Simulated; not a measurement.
Values are calculated unless marked as measured or tabulated.
Excited configurations of No I: one electron is placed in a higher orbital outside [Rn] 5f14 7s1. The ground configuration is [Rn] 5f14 7s2. Code: a radial shooting solver on a logarithmic mesh with Libxc functionals. Model: non-relativistic Kohn-Sham, r2SCAN, spin-polarised, spherical densities, point nucleus; open shells are filled with parallel spins first (spin-orbit coupling, left out, can overturn this in heavy ions); meta-GGA in the generalised Kohn-Sham scheme; relativity is left out, which matters for an element this heavy. Excitation = E - E(ground); binding = E(ion) - E, where the ion is the core of charge +1; n* = 1/sqrt(2 binding) in atomic units, and the quantum defect is n - n*.

outer orbital  excitation (eV)  binding (eV)     n*  quantum defect  eigenvalue (eV)  <r> (bohr)
6d                       1.010         4.240  1.791           4.209           -1.401       3.618
7d                       3.806         1.444  3.069           3.931           -0.697       11.71
7f                       4.629         0.621  4.680           2.320           -0.352       29.22

Estimate the row for 7p.

Answer. excitation (eV) 1.425; binding (eV) 3.825; n* 1.886; quantum defect 5.114; eigenvalue (eV) -2.112; <r> (bohr) 5.608. The Delta-SCF ionisation energy is 5.250 eV (NIST Atomic Spectra Database: 6.626 eV, measured). Self-interaction in the functional shifts the binding energies and quantum defects, so they are the method's values and not measured ones. Relativity is left out here, which matters for elements this heavy.

Time and hardware: 6 timed runs behind this needed 0.29 to 0.37 s of wall time each (median 0.3 s), on one thread (processor not recorded).
